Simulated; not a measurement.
N3+, 4 electrons, occupied as [He] 2s2. Calculated with a radial shooting solver on a logarithmic mesh with Libxc functionals: scalar-relativistic Kohn-Sham, XLYP, spin-polarised, spherical densities, finite nucleus; Fermi nuclear charge, rms radius 2.5582 fm.

Unscreened Slater integrals over Kohn-Sham orbitals (hartree). They are taken over the spin-up orbitals.

\begin{tabular}{lr}
integral & value \\ \hline
F0(2s,2s) & 0.81807 \\
F0(2s,1s) & 1.1482 \\
G0(2s,1s) & 0.098194 \\
F0(1s,1s) & 4.1184 \\
\end{tabular}

Time and hardware: the calculation behind this took 0.15 s of wall time on one thread (processor not recorded).
